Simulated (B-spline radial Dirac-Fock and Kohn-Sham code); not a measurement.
## The M5 (3d5/2) hole of radium ions: width and yield against charge

Method: one-electron (LDA, Dirac) transition rates at Dirac-Fock energies. Computed with a B-spline atomic structure program. Tabulated ground configurations, configuration averages; single configurations, so decays that open only by mixing (as 1s 2s² with 1s 2p² in Be-like ions) are missing and such tiny yields are far too low.

```tsv
ion	configuration	radiative (eV)	non-radiative (eV)	yield
Ra	[Rn] 7s2	0.123	3.15	0.0377
Ra⁺	[Rn] 7s1	0.123	3.15	0.0377
Ra²⁺	[Xe] 4f14 5d10 6s2 6p6	0.123	3.15	0.0377
Ra³⁺	[Xe] 4f14 5d10 6s2 6p5	0.123	3.15	0.0377
Ra⁴⁺	[Xe] 4f14 5d10 6s2 6p4	0.123	3.15	0.0377
Ra⁵⁺	[Xe] 4f14 5d10 6s2 6p3	0.123	3.15	0.0377
Ra⁶⁺	[Xe] 4f14 5d10 6s2 6p2	0.124	3.16	0.0377
Ra⁷⁺	[Xe] 4f14 5d10 6s2 6p1	0.124	3.16	0.0377
```
